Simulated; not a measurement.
U4+, 88 electrons, occupied as [Rn] 5f1.75 7p0.25 (fractional occupations, a model configuration). Calculated with a radial shooting solver on a logarithmic mesh with Libxc functionals: scalar-relativistic Kohn-Sham, Wu-Cohen GGA, spin-unpolarised, spherical densities, finite nucleus; Fermi nuclear charge, rms radius 5.8571 fm.

Normalised radial functions P(r) = r R(r), r in bohr:

| r | 5s | 6p | 5f |
|---|---|---|---|
| 0.0005463 | 0.0992 | 0.0009 | 0.0000 |
| 0.0008758 | 0.1360 | 0.0018 | 0.0000 |
| 0.001404 | 0.1816 | 0.0039 | 0.0000 |
| 0.002251 | 0.2327 | 0.0083 | 0.0000 |
| 0.003638 | 0.2780 | 0.0175 | 0.0000 |
| 0.005832 | 0.2882 | 0.0355 | 0.0000 |
| 0.00935 | 0.2171 | 0.0683 | 0.0001 |
| 0.01499 | 0.0160 | 0.1181 | 0.0005 |
| 0.02403 | -0.2845 | 0.1672 | 0.0027 |
| 0.03853 | -0.4326 | 0.1499 | 0.0128 |
| 0.06177 | -0.0403 | -0.0190 | 0.0511 |
| 0.09983 | 0.5939 | -0.2313 | 0.1645 |
| 0.16 | 0.0723 | -0.0526 | 0.3635 |
| 0.2566 | -0.8802 | 0.3326 | 0.4546 |
| 0.4113 | 0.4060 | -0.0880 | 0.0845 |
| 0.6595 | 1.4895 | -0.4706 | -0.6174 |
| 1.057 | 0.5679 | 0.4260 | -0.9354 |
| 1.695 | 0.0425 | 0.9036 | -0.6519 |
| 2.739 | 0.0003 | 0.3502 | -0.2194 |
| 4.392 | 0.0000 | 0.0306 | -0.0276 |
| 7.04 | 0.0000 | 0.0003 | -0.0007 |
| 11.29 | 0.0000 | 0.0000 | 0.0000 |

5s: eigenvalue -350.81 eV, 4 radial nodes at r = 0.0154, 0.0635, 0.164, 0.374 bohr, <r> = 0.667 bohr, 90 % of the charge inside 0.940 bohr. 6p: eigenvalue -59.601 eV, 4 radial nodes at r = 0.0595, 0.169, 0.389, 0.882 bohr, <r> = 1.72 bohr, 90 % of the charge inside 2.44 bohr. 5f: eigenvalue -41.591 eV, 1 radial node at r = 0.437 bohr, <r> = 1.31 bohr, 90 % of the charge inside 2.05 bohr.

Run time: the calculation behind this took 0.27 s on one thread (processor not recorded).
